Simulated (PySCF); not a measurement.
ZrMe4, C₄H₁₂Zr (singlet state).
Z-matrix (Å and degrees, PBE0-D3(BJ)/def2-SVP geometry), rows numbered from 1:
```
Zr
C   1  2.2151
H   2  1.1057  1  111.48
H   2  1.1057  1  111.10  3  -119.98
H   2  1.1058  1  111.35  3   120.16
C   1  2.2142  2  109.20  3   127.39
H   6  1.1060  1  111.25  2   120.75
H   6  1.1058  1  111.40  2     0.85
H   6  1.1059  1  111.55  2  -119.26
C   1  2.2159  2  109.43  3     7.49
H  10  1.1060  1  111.42  2   115.75
H  10  1.1061  1  111.17  2    -3.99
H  10  1.1058  1  111.87  2  -124.02
C   1  2.2152  2  109.38  3  -112.79
H  14  1.1058  1  111.27  2     0.78
H  14  1.1057  1  111.57  2  -119.40
H  14  1.1059  1  111.09  2   120.60
```

The closed-shell ground state was solved at several levels (PySCF, density fitting, gas phase). Atoms past krypton carry effective core potentials; spin–orbit coupling is left out. The dipole stays under 0.02 D at every level.

```json
{"level": "B3LYP/def2-SVPD", "basis functions": "210", "HOMO (eV)": "-7.20", "LUMO (eV)": "-0.99", "gap (eV)": "6.21"}
{"level": "PBE0/pcSseg-1 (def2-TZVP on Zr)", "basis functions": "168", "HOMO (eV)": "-7.43", "LUMO (eV)": "-0.74", "gap (eV)": "6.69"}
```

**Question.** What might KT2/pcSseg-1 (def2-TZVP on Zr) (168 basis functions) give for the same quantities?

**Answer.** HOMO -6.21 eV, LUMO -1.93 eV, gap 4.28 eV.

**Question.** Over all these levels, which gives the widest orbital gap and which the narrowest?

**Answer.** PBE0/pcSseg-1 (def2-TZVP on Zr) (global hybrid, 25 % exact exchange) has the widest, 6.69 eV, and KT2/pcSseg-1 (def2-TZVP on Zr) (GGA) the narrowest, 4.28 eV. The two share the basis. From the narrowest to the widest the HOMO moves by -1.22 eV and the LUMO by +1.19 eV.

Wall times with 17 atoms in the input: KT2/pcSseg-1 Zr:def2-TZVP NMR shielding, 47 s; PBE0/pcSseg-1 Zr:def2-TZVP NMR shielding, 82 s; TDDFT B3LYP/def2-SVPD, 97 s. They ran on one thread of Intel Xeon at 2.5 GHz. The times give a sense of scale, and aren't a controlled comparison. The hosts were shared, so the times are rough.
